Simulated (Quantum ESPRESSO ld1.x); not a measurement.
Sr2+, configuration [Kr]. Method: scalar-relativistic Kohn-Sham, LDA (Slater exchange, VWN5 correlation), spin-polarised, spherical densities, point nucleus; computed with ld1.x of Quantum ESPRESSO 7.5.

Normalised radial functions P(r) = r R(r), r in bohr:

r,3d,4s,4p
0.002545,0.0000,0.0591,0.0017
0.003314,0.0000,0.0738,0.0027
0.004315,0.0001,0.0913,0.0043
0.005574,0.0002,0.1109,0.0069
0.007258,0.0004,0.1331,0.0110
0.009451,0.0009,0.1561,0.0176
0.01231,0.0018,0.1772,0.0278
0.01603,0.0037,0.1918,0.0432
0.0207,0.0075,0.1935,0.0651
0.02696,0.0153,0.1741,0.0967
0.0351,0.0304,0.1241,0.1384
0.0457,0.0590,0.0375,0.1887
0.05951,0.1106,-0.0823,0.2401
0.07687,0.1955,-0.2099,0.2762
0.1001,0.3347,-0.3092,0.2746
0.1303,0.5378,-0.3142,0.2048
0.1697,0.8005,-0.1746,0.0501
0.2192,1.0783,0.0888,-0.1613
0.2855,1.3174,0.3837,-0.3681
0.3717,1.4190,0.5170,-0.4480
0.484,1.3251,0.3413,-0.3084
0.6303,1.0544,-0.1188,0.0442
0.8142,0.7086,-0.6308,0.4683
1.06,0.3794,-0.9556,0.8041
1.38,0.1558,-0.9334,0.8956
1.798,0.0461,-0.6517,0.7390
2.341,0.0090,-0.3259,0.4596
3.023,0.0011,-0.1158,0.2147
3.937,0.0001,-0.0253,0.0673
5.126,0.0000,-0.0031,0.0131

3d: eigenvalue -142.41 eV, 0 radial nodes, <r> = 0.499 bohr, 90 % of the charge inside 0.809 bohr. 4s: eigenvalue -54.867 eV, 3 radial nodes at r = 0.0500, 0.203, 0.594 bohr, <r> = 1.35 bohr, 90 % of the charge inside 1.98 bohr. 4p: eigenvalue -36.662 eV, 2 radial nodes at r = 0.181, 0.613 bohr, <r> = 1.55 bohr, 90 % of the charge inside 2.31 bohr.

Timing: the run behind this took 1.6 s of wall time on one thread (processor not recorded).
